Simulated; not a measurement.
The numbers below are computed, except where a source is named.
The osmium ion Os3+, 73 electrons, occupied as [Kr] 4d10 4f14 5s2 5p5.75 5d5 6p0.25 (fractional occupations, a model configuration). Level of theory: scalar-relativistic Kohn-Sham, PW91, spin-unpolarised, spherical densities, finite nucleus; Fermi nuclear charge, rms radius 5.4126 fm (a radial shooting solver on a logarithmic mesh with Libxc functionals).

X-ray form factor f0, the Fourier transform of the density (f0(0) = 73):

sin(theta)/lambda (1/angstrom)  f0 (electrons)
0.05                                    72.301
0.1                                     70.351
0.15                                    67.504
0.2                                     64.152
0.25                                    60.612
0.3                                     57.098
0.4                                     50.597
0.5                                     45.017
0.6                                     40.276
0.8                                     32.618
1                                       26.717
1.25                                    21.408
1.5                                     17.986
2                                       14.174

Timing: the run behind this took 0.26 s of wall time on one thread (processor not recorded).
